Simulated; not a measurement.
Effect of the nuclear size on the berkelium ion Bk3+, [Rn] 5f8. Calculated with a radial shooting solver on a logarithmic mesh with Libxc functionals: Dirac Kohn-Sham, BLYP, spin-unpolarised, spherical densities, finite nucleus; open shells fill j = l - 1/2 first; Fermi nuclear charge, rms radius 5.82 fm. The rms radius is varied about that value; shifts are against it.

rms radius (fm)	total energy shift (eV)	density at nucleus (e/bohr^3)	1s1/2 shift (meV)	2s1/2 shift (meV)	5p1/2 shift (meV)	6s1/2 shift (meV)	6p1/2 shift (meV)	5f7/2 shift (meV)	7s1/2 (empty) shift (meV)
4.9605	-162	1.047e+07	-61800	-11000	-14.5	-38.9	-2.19	3.21	-6.62
5.5071	-59.6	9.793e+06	-22700	-4040	-5.34	-14.3	-0.805	1.18	-2.43
5.8153	0	9.456e+06	0.000	0.000	0.000	0.000	0.000	0.000	0.000
6.3387	104	8.946e+06	39500	7040	9.34	24.9	1.41	-2.06	4.23
6.9667	233	8.416e+06	88600	15800	21.0	55.6	3.17	-4.61	9.47

Slopes of the eigenvalues against <r^2> in GHz/fm^2, as finite differences over the two radii next to the reference (eigenvalue slopes, not the field-shift constants of lines): 1s1/2 1530000, 2s1/2 272000, 5p1/2 360, 6s1/2 961, 6p1/2 54.3, 5f7/2 -79.5, 7s1/2 (empty) 163.

Cost: 5 timed runs behind this took 0.24 to 0.26 s of wall time each (median 0.25 s), on one thread (processor not recorded).
